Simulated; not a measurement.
Species: the lutetium ion Lu+. Configuration: [Kr] 4d10 4f14 5s1.5 5p6 6s2 5d0.5 (fractional occupations, a model configuration). All-electron calculation, scalar-relativistic Kohn-Sham, LDA (Slater exchange, Perdew-Wang correlation), spin-unpolarised, spherical densities, point nucleus. Program: a radial shooting solver on a logarithmic mesh with Libxc functionals.

Local quantities along the radius. ELF = 1/(1 + alpha^2) is the electron localisation function; alpha = (tau - tau_W)/tau_unif compares the Pauli kinetic energy density with that of the uniform gas; r v_xc is r times the local exchange-correlation potential (hartree bohr); s = |grad rho|/(2 (3 pi^2)^(1/3) rho^(4/3)) is the reduced gradient. tau is taken from the large components.

r (bohr)	ELF	alpha	r v_xc	s
0.001118	0.999	0.02390	-0.08675	0.8278
0.001515	0.999	0.02562	-0.1120	0.7222
0.002053	0.999	0.02856	-0.1437	0.6487
0.002782	0.999	0.03348	-0.1827	0.6016
0.00377	0.998	0.04181	-0.2294	0.5771
0.00511	0.997	0.05664	-0.2833	0.5737
0.006925	0.993	0.08506	-0.3423	0.5916
0.009386	0.979	0.1452	-0.4019	0.6312
0.01272	0.924	0.2863	-0.4556	0.6876
0.01724	0.718	0.6274	-0.4983	0.7258
0.02336	0.400	1.225	-0.5382	0.6378
0.03166	0.354	1.352	-0.6068	0.3910
0.04291	0.594	0.8263	-0.7224	0.2808
0.05816	0.743	0.5884	-0.8385	0.3697
0.07882	0.581	0.8493	-0.8969	0.4846
0.1068	0.343	1.385	-0.9435	0.3509
0.1448	0.583	0.8463	-1.093	0.2191
0.1962	0.719	0.6254	-1.196	0.4068
0.2659	0.337	1.403	-1.133	0.5231
0.3604	0.423	1.168	-1.225	0.1630
0.4884	0.713	0.6352	-1.402	0.3102
0.6619	0.539	0.9254	-1.335	0.5423
0.8971	0.341	1.391	-1.192	0.5589
1.216	0.492	1.016	-1.129	0.5957
1.648	0.420	1.175	-0.9959	0.9203
2.233	0.165	2.251	-0.8262	1.091
3.027	0.382	1.271	-0.7571	1.026
4.102	0.808	0.4874	-0.6602	1.820
5.559	0.725	0.6152	-0.4533	4.432
7.534	0.113	2.806	-0.2209	14.73

On this mesh the ELF has minima near r = 0.027, 0.11, 0.31, 0.90, 2.2 bohr, which separate the shells, and maxima near 0.058 (0.74), 0.20 (0.72), 0.49 (0.71), 1.4 (0.51), 4.8 (0.83).

Self-consistent cycle (total energy in hartree, residual of the potential): 1: -14540.82510, 1e+01; 2: -14551.61986, 4e+00; 3: -14553.13090, 8e-01; 4: -14552.93099, 1e+00; 5: -14553.15028, 5e-01; 6: -14553.18631, 2e-01; 7: -14553.16401, 4e-01; 8: -14553.19532, 6e-03; 9: -14553.19533, 3e-03; 10: -14553.19533, 3e-04; 11: -14553.19533, 2e-04; 12: -14553.19533, 9e-06; 13: -14553.19533, 2e-07; 14: -14553.19533, 1e-08.

Timing: the calculation behind this took 0.17 s of wall time on one thread (processor not recorded).
